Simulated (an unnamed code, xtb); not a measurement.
One start relaxed at several levels (xtb for GFN2-xTB, else the unnamed code in def2-TZVP; the unnamed code runs unrestricted): C3H9B2, drawn as [BH]C[C@H](B)C.

```xyz
14

B      1.4289     1.3441    -1.4436
B      0.9173    -0.1471     1.3763
C     -1.3400    -0.8222     0.3704
C     -0.1840     0.1771     0.2541
C      0.4185     0.1377    -1.1658
H      1.0572     2.4624    -1.3604
H      1.4811    -1.1855     1.3741
H      1.1753     0.6569     2.2025
H     -0.9894    -1.8588     0.1721
H     -1.7897    -0.7807     1.3864
H     -2.1360    -0.5710    -0.3627
H     -0.5926     1.1928     0.4530
H      0.9486    -0.8242    -1.3382
H     -0.3950     0.2184    -1.9183
```
Charge 0, spin multiplicity 2.

Bonds are judged by distance (1.2 times the sum of covalent radii, 1.32 for bridging hydrogen, 1.5 where pieces are held stiffly; atoms across a flat four-ring of two O, N, S or halogen bridges, and doubly bridged s-block atoms, are not joined).

The multiplicity alone is fixed; the levels may sit in different spatial states.

```csv
level,first stationary point,lowering from it (kcal/mol),final structure,point group,B–B bonds (Å),B–C bonds (Å),C–C bonds (Å),lowest mode (cm⁻¹),"rough cost (core-s, shared machine)"
GFN2-xTB,minimum,0.0,same bonds,C1,-,1.536 to 1.570,1.530 to 1.578,102,-
PBE-D3(BJ),minimum,0.0,"formed B–B, B–C (bonds: 1 B–B, 3 B–C, 3 B–H, 2 C–C, 6 C–H)",C1,1.723,1.525 to 1.776,1.531 to 1.564,168,400
```

GFN2-xTB: Another start of this set ends 39.8 kcal/mol lower at this level (bonds 3 B–C, 4 B–H, 2 C–C, 5 C–H; C1).
GFN2-xTB: This xTB method has no spin polarisation; the multiplicity only sets the occupations.
PBE-D3(BJ): Another start of this set ends 18.7 kcal/mol lower at this level (bonds 1 B–B, 4 B–C, 4 B–H, 1 C–C, 6 C–H; C1).
PBE-D3(BJ): At the end point <S²> = 0.75.
